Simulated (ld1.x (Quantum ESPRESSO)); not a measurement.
strontium (Sr): TM pseudisation with LDA (PZ), scalar-relativistic reference atom.

Input for ld1.x (Quantum ESPRESSO) 7.5:

```
&input
   title='Sr', zed=38., rel=1, dft='PZ', iswitch=3,
   config='[Kr] 4d0 5s2 5p0',
   nld=3, rlderiv=4.30, eminld=-5.0, emaxld=5.0, deld=0.02
 /
 &inputp
   pseudotype=2, tm=.true., lloc=1,
   nlcc=.true., new_core_ps=.true.,
   file_pseudopw='Sr.UPF', file_wfcaegen='ae.wfc', file_wfcncgen='nc.wfc', file_beta='beta', file_chi='chi'
 /
3
4S  1  0   2.00   0.00  1.70  1.70  0.0
4D  3  2   0.00   0.00  3.95  3.95  0.0
4P  2  1   6.00   0.00  1.65  1.65  0.0
 &test
   configts(1)='4s2 4p6 4d0 5s2 5p0'
 /
```

Command:

```bash
ld1.x < Sr.in > Sr.out
```

Output (shortened: banner, matrices, multipoles, cross overlaps and the repeated all-electron block are left out):

```
Program LD1 v.7.5
     --------------------------- All-electron run ----------------------------

     Sr
     scalar relativistic calculation

     atomic number is 38.00
     dft =PZ   lsd =0 sic =0 latt =0  beta=0.20 tr2=1.0E-14
     Exchange-correlation= PZ
                           (   1   1   0   0   0   0   0)
     mesh =1221 r(mesh) = 100.72700 a.u. xmin = -7.00 dx = 0.01250
     1 Ry =  13.60569312 eV, c = 137.03599908

     n l     nl                  e(Ry)          e(Ha)          e(eV)
     1 0     1S 1( 2.00)     -1169.5780      -584.7890    -15912.9200
     2 0     2S 1( 2.00)      -158.4010       -79.2005     -2155.1551
     2 1     2P 1( 6.00)      -140.8703       -70.4352     -1916.6387
     3 0     3S 1( 2.00)       -24.4531       -12.2266      -332.7019
     3 1     3P 1( 6.00)       -18.7969        -9.3984      -255.7447
     4 0     4S 1( 2.00)        -3.0069        -1.5034       -40.9107
     4 1     4P 1( 6.00)        -1.6798        -0.8399       -22.8544
     3 2     3D 1(10.00)        -9.4247        -4.7124      -128.2301
     4 2     4D 1( 0.00)        -0.1033        -0.0516        -1.4052
     5 0     5S 1( 2.00)        -0.2679        -0.1340        -3.6456
     5 1     5P 1( 0.00)        -0.0970        -0.0485        -1.3204

     final scf error:  7.5E-15 reached in  29 iterations

     Etot =   -6351.628563 Ry,   -3175.814281 Ha,  -86418.309059 eV

     Ekin =    6511.440608 Ry,    3255.720304 Ha,   88592.662697 eV
     Encl =  -15304.397763 Ry,   -7652.198882 Ha, -208226.939399 eV
     Eh   =    2643.716576 Ry,    1321.858288 Ha,   35969.596440 eV
     Exc  =    -202.387984 Ry,    -101.193992 Ha,   -2753.628797 eV

     normalization and overlap integrals

     s(1S/1S) =  1.000000  <r> =   0.0392  <r2> =    0.0021  r(max) =   0.0257
     s(2S/2S) =  1.000000  <r> =   0.1727  <r2> =    0.0352  r(max) =   0.1459
     s(2P/2P) =  1.000000  <r> =   0.1505  <r2> =    0.0277  r(max) =   0.1165
     s(3S/3S) =  1.000000  <r> =   0.4931  <r2> =    0.2792  r(max) =   0.4382
     s(3P/3P) =  1.000000  <r> =   0.4992  <r2> =    0.2911  r(max) =   0.4328
     s(4S/4S) =  1.000000  <r> =   1.3557  <r2> =    2.0925  r(max) =   1.1911
     s(4P/4P) =  1.000000  <r> =   1.5695  <r2> =    2.8460  r(max) =   1.3164
     s(3D/3D) =  1.000000  <r> =   0.4986  <r2> =    0.3033  r(max) =   0.3772
     s(4D/4D) =  1.000000  <r> =   3.4567  <r2> =   15.4589  r(max) =   2.1434
     s(5S/5S) =  1.000000  <r> =   4.2710  <r2> =   20.8157  r(max) =   3.6234
     s(5P/5P) =  1.000000  <r> =   5.8398  <r2> =   39.2658  r(max) =   4.8303

     ------------------------ End of All-electron run ------------------------

     --------------------- Generating NC pseudopotential ---------------------

      Generating local pot.: lloc=1, matching radius rcloc =   1.6500

      Computing core charge for nlcc:

       r > 0.88 : true rho core
      Core charge pseudized with two Bessel functions
      Integrated core pseudo-charge :  15.75

      Wfc   4S  rcut= 1.712  Using Troullier-Martins method

      Wfc   4D  rcut= 3.906  Using Troullier-Martins method

     ------------------- End of pseudopotential generation -------------------

     Computing logarithmic derivative in   4.28956
     Computing logarithmic derivative in   4.28956
     Computing the partial wave expansion
     R is outside the sphere for l=    0 j= 0.00
       no projector for channel:   1
     R is outside the sphere for l=    2 j= 0.00

     ---------------------- Testing the pseudopotential ----------------------

     Sr
     scalar relativistic calculation

     atomic number is 38.00   valence charge is 10.00
     dft =PZ   lsd =0 sic =0 latt =0  beta=0.20 tr2=1.0E-14
     mesh =1221 r(mesh) = 100.72700 xmin = -7.00 dx = 0.01250

     n l     nl             e AE (Ry)        e PS (Ry)    De AE-PS (Ry)
     1 0     4S   1( 2.00)       -3.00688       -3.00689        0.00001
     2 1     4P   1( 6.00)       -1.67977       -1.67978        0.00001
     3 2     4D   1( 0.00)       -0.10328       -0.10328       -0.00000
     2 0     5S   1( 2.00)       -0.26795       -0.27122        0.00327
     3 1     5P   1( 0.00)       -0.09705       -0.09760        0.00055

     eps = 6.0E-15  iter = 10

     Etot =   -6351.628563 Ry,   -3175.814281 Ha,  -86418.309059 eV
     Etotps =  -103.397136 Ry,     -51.698568 Ha,   -1406.789698 eV

     Ekin =      17.223702 Ry,       8.611851 Ha,     234.340407 eV
     Encl =    -116.985159 Ry,     -58.492580 Ha,   -1591.664173 eV
     Ehrt =      47.509176 Ry,      23.754588 Ha,     646.395271 eV
     Ecxc =     -51.817031 Ry,     -25.908516 Ha,    -705.006623 eV
     (Ecc =     -41.118087 Ry,     -20.559044 Ha,    -559.440078 eV)
     Epseu=       0.672176 Ry,       0.336088 Ha,       9.145420 eV

     ---------------------- End of pseudopotential test ----------------------
```

ld1.x takes every shell without a wave as core, so the model core holds the 5s electrons as well and exchange and correlation see them twice. This cancels in the reference configuration, but the file is broken for other ones, and its errors say nothing about a proper core correction.

Generation and configuration tests took about 1.5 s on one core of a shared server CPU.

Transferability test of the new file with ld1.x, input:

```
&input
   title='Sr', zed=38., rel=1, dft='PZ', iswitch=2,
   config='[Kr] 4d0 5s2 5p0'
 /
 &test
   file_pseudo='Sr.UPF', nconf=10,
   configts(1)='4s2 4p6 4d0 5s2 5p0',
   configts(2)='4s2 4p6 4d0 5s1 5p0',
   configts(3)='4s2 4p6 4d0 5s0 5p0',
   configts(4)='4s2 4p6 4d0 5s1.5 5p0',
   configts(5)='4s2 4p6 4d0 5s1 5p1',
   configts(6)='4s1 4p6 4d0 5s2 5p0',
   configts(7)='4s2 4p6 4d0 5s0 5p1',
   configts(8)='4s2 4p6 4d0 5s0 5p2',
   configts(9)='4s2 4p6 4d0 5s1 5p0', lsdts(9)=1,
   configts(10)='4s2 4p6 4d0 5s1.5 5p0', lsdts(10)=1
 /
```

```bash
ld1.x < Sr.test.in > Sr.test.out
```

Pseudopotential blocks of its output, shortened (energy terms left out):

```
     ---------------------- Testing the pseudopotential ----------------------

     n l     nl             e AE (Ry)        e PS (Ry)    De AE-PS (Ry)
     1 0     4S   1( 2.00)       -3.00688       -3.00689        0.00001
     2 1     4P   1( 6.00)       -1.67977       -1.67978        0.00001
     3 2     4D   1( 0.00)       -0.10328       -0.10328       -0.00000
     2 0     5S   1( 2.00)       -0.26795       -0.27122        0.00327
     3 1     5P   1( 0.00)       -0.09705       -0.09760        0.00055

     eps = 6.1E-15  iter = 10

     Etot =   -6351.628563 Ry,   -3175.814281 Ha,  -86418.309059 eV
     Etotps =  -103.397136 Ry,     -51.698568 Ha,   -1406.789698 eV

     ---------------------- End of pseudopotential test ----------------------

          ---------------------- Testing the pseudopotential ----------------------

     n l     nl             e AE (Ry)        e PS (Ry)    De AE-PS (Ry)
     1 0     4S   1( 2.00)       -3.47808       -3.48815        0.01007  !
     2 1     4P   1( 6.00)       -2.14742       -2.15704        0.00963  !
     3 2     4D   1( 0.00)       -0.51418       -0.52826        0.01407  !
     2 0     5S   1( 1.00)       -0.63115       -0.65804        0.02689  !
     3 1     5P   1( 0.00)       -0.40844       -0.43527        0.02683  !

     eps = 4.4E-15  iter = 17

     Etot =   -6351.182909 Ry,   -3175.591455 Ha,  -86412.245632 eV
     Etotps =  -102.937486 Ry,     -51.468743 Ha,   -1400.535850 eV
     dEtot_ae =       0.445654 Ry
     dEtot_ps =       0.459649 Ry,   Delta E=      -0.013996 Ry

     ---------------------- End of pseudopotential test ----------------------

          ---------------------- Testing the pseudopotential ----------------------

     n l     nl             e AE (Ry)        e PS (Ry)    De AE-PS (Ry)
     1 0     4S   1( 2.00)       -4.03178       -4.05092        0.01914  !
     2 1     4P   1( 6.00)       -2.69398       -2.71259        0.01861  !
     3 2     4D   1( 0.00)       -0.98484       -1.02422        0.03939  !
     2 0     5S   1( 0.00)       -0.99654       -1.09424        0.09771  !
     3 1     5P   1( 0.00)       -0.71099       -0.39692       -0.31407  !

     eps = 1.1E-15  iter = 12

     Etot =   -6350.361125 Ry,   -3175.180562 Ha,  -86401.064681 eV
     Etotps =  -102.064665 Ry,     -51.032333 Ha,   -1388.660512 eV
     dEtot_ae =       1.267438 Ry
     dEtot_ps =       1.332471 Ry,   Delta E=      -0.065032 Ry

     ---------------------- End of pseudopotential test ----------------------

          ---------------------- Testing the pseudopotential ----------------------

     n l     nl             e AE (Ry)        e PS (Ry)    De AE-PS (Ry)
     1 0     4S   1( 2.00)       -3.23068       -3.23586        0.00518  !
     2 1     4P   1( 6.00)       -1.90216       -1.90713        0.00496
     3 2     4D   1( 0.00)       -0.29834       -0.30517        0.00683  !
     2 0     5S   1( 1.50)       -0.44374       -0.45717        0.01343  !
     3 1     5P   1( 0.00)       -0.24635       -0.25801        0.01166  !

     eps = 2.6E-15  iter = 12

     Etot =   -6351.451231 Ry,   -3175.725616 Ha,  -86415.896340 eV
     Etotps =  -103.215728 Ry,     -51.607864 Ha,   -1404.321522 eV
     dEtot_ae =       0.177332 Ry
     dEtot_ps =       0.181408 Ry,   Delta E=      -0.004076 Ry

     ---------------------- End of pseudopotential test ----------------------

          ---------------------- Testing the pseudopotential ----------------------

     n l     nl             e AE (Ry)        e PS (Ry)    De AE-PS (Ry)
     1 0     4S   1( 2.00)       -3.10485       -3.10168       -0.00317
     2 1     4P   1( 6.00)       -1.77560       -1.77228       -0.00332
     3 2     4D   1( 0.00)       -0.17097       -0.16899       -0.00197
     2 0     5S   1( 1.00)       -0.31861       -0.32180        0.00320
     3 1     5P   1( 1.00)       -0.13750       -0.13432       -0.00318

     eps = 3.7E-15  iter = 10

     Etot =   -6351.452820 Ry,   -3175.726410 Ha,  -86415.917948 eV
     Etotps =  -103.216637 Ry,     -51.608319 Ha,   -1404.333891 eV
     dEtot_ae =       0.175743 Ry
     dEtot_ps =       0.180498 Ry,   Delta E=      -0.004755 Ry

     ---------------------- End of pseudopotential test ----------------------

          ---------------------- Testing the pseudopotential ----------------------

     n l     nl             e AE (Ry)        e PS (Ry)    De AE-PS (Ry)
     1 0     4S   1( 1.00)       -3.93305       -3.93687        0.00383
     2 1     4P   1( 6.00)       -2.55509       -2.55554        0.00044
     3 2     4D   1( 0.00)       -0.75473       -0.73685       -0.01789  !
     2 0     5S   1( 2.00)       -0.75211       -0.76442        0.01231  !
     3 1     5P   1( 0.00)       -0.48953       -0.50042        0.01089  !

     eps = 5.7E-15  iter = 12

     Etot =   -6348.169159 Ry,   -3174.084580 Ha,  -86371.241472 eV
     Etotps =   -99.934553 Ry,     -49.967276 Ha,   -1359.678860 eV
     dEtot_ae =       3.459404 Ry
     dEtot_ps =       3.462583 Ry,   Delta E=      -0.003179 Ry

     ---------------------- End of pseudopotential test ----------------------

          ---------------------- Testing the pseudopotential ----------------------

     n l     nl             e AE (Ry)        e PS (Ry)    De AE-PS (Ry)
     1 0     4S   1( 2.00)       -3.56874       -3.57496        0.00622  !
     2 1     4P   1( 6.00)       -2.23532       -2.24097        0.00565  !
     3 2     4D   1( 0.00)       -0.57907       -0.58991        0.01085  !
     2 0     5S   1( 0.00)       -0.67706       -0.70230        0.02523  !
     3 1     5P   1( 1.00)       -0.45183       -0.47035        0.01852  !

     eps = 8.6E-15  iter =  9

     Etot =   -6350.959349 Ry,   -3175.479674 Ha,  -86409.203934 eV
     Etotps =  -102.710128 Ry,     -51.355064 Ha,   -1397.442478 eV
     dEtot_ae =       0.669214 Ry
     dEtot_ps =       0.687008 Ry,   Delta E=      -0.017794 Ry

     ---------------------- End of pseudopotential test ----------------------

          ---------------------- Testing the pseudopotential ----------------------

     n l     nl             e AE (Ry)        e PS (Ry)    De AE-PS (Ry)
     1 0     4S   1( 2.00)       -3.19468       -3.18914       -0.00554  !
     2 1     4P   1( 6.00)       -1.86302       -1.85714       -0.00588  !
     3 2     4D   1( 0.00)       -0.23224       -0.22921       -0.00303
     2 0     5S   1( 0.00)       -0.36106       -0.36542        0.00436
     3 1     5P   1( 2.00)       -0.16958       -0.16480       -0.00478

     eps = 7.6E-15  iter = 13

     Etot =   -6351.266420 Ry,   -3175.633210 Ha,  -86413.381859 eV
     Etotps =  -103.022470 Ry,     -51.511235 Ha,   -1401.692118 eV
     dEtot_ae =       0.362143 Ry
     dEtot_ps =       0.374665 Ry,   Delta E=      -0.012523 Ry

     ---------------------- End of pseudopotential test ----------------------

          ---------------------- Testing the pseudopotential ----------------------

     n l     nl             e AE (Ry)        e PS (Ry)    De AE-PS (Ry)
     1 0     4S   1( 1.00)       -3.47818       -3.48876        0.01057  !
     2 1     4P   1( 3.00)       -2.14902       -2.15883        0.00981  !
     3 2     4D   1( 0.00)       -0.52723       -0.53818        0.01095  !
     2 0     5S   1( 1.00)       -0.65143       -0.67157        0.02014  !
     3 1     5P   1( 0.00)       -0.42519       -0.44592        0.02072  !
     1 0     4S   2( 1.00)       -3.47273       -3.48371        0.01098  !
     2 1     4P   2( 3.00)       -2.14042       -2.15144        0.01102  !
     3 2     4D   2( 0.00)       -0.48981       -0.51428        0.02446  !
     2 0     5S   2( 0.00)       -0.59171       -0.64032        0.04861  !
     3 1     5P   2( 0.00)       -0.37152       -0.14861       -0.22291  !

     eps = 6.9E-15  iter = 19

     Etot =   -6351.195904 Ry,   -3175.597952 Ha,  -86412.422434 eV
     Etotps =  -102.945240 Ry,     -51.472620 Ha,   -1400.641343 eV
     dEtot_ae =       0.432659 Ry
     dEtot_ps =       0.451896 Ry,   Delta E=      -0.019237 Ry

     ---------------------- End of pseudopotential test ----------------------

          ---------------------- Testing the pseudopotential ----------------------

     n l     nl             e AE (Ry)        e PS (Ry)    De AE-PS (Ry)
     1 0     4S   1( 1.00)       -3.23127       -3.23652        0.00525  !
     2 1     4P   1( 3.00)       -1.90337       -1.90830        0.00493
     3 2     4D   1( 0.00)       -0.30462       -0.31005        0.00543  !
     2 0     5S   1( 1.00)       -0.45266       -0.46351        0.01084  !
     3 1     5P   1( 0.00)       -0.25329       -0.26278        0.00949  !
     1 0     4S   2( 1.00)       -3.22888       -3.23428        0.00540  !
     2 1     4P   2( 3.00)       -1.89974       -1.90504        0.00530  !
     3 2     4D   2( 0.00)       -0.29049       -0.29940        0.00892  !
     2 0     5S   2( 0.50)       -0.43291       -0.44996        0.01705  !
     3 1     5P   2( 0.00)       -0.23782       -0.25260        0.01478  !

     eps = 2.2E-15  iter = 12

     Etot =   -6351.453683 Ry,   -3175.726842 Ha,  -86415.929696 eV
     Etotps =  -103.217418 Ry,     -51.608709 Ha,   -1404.344517 eV
     dEtot_ae =       0.174880 Ry
     dEtot_ps =       0.179717 Ry,   Delta E=      -0.004838 Ry

     ---------------------- End of pseudopotential test ----------------------
```
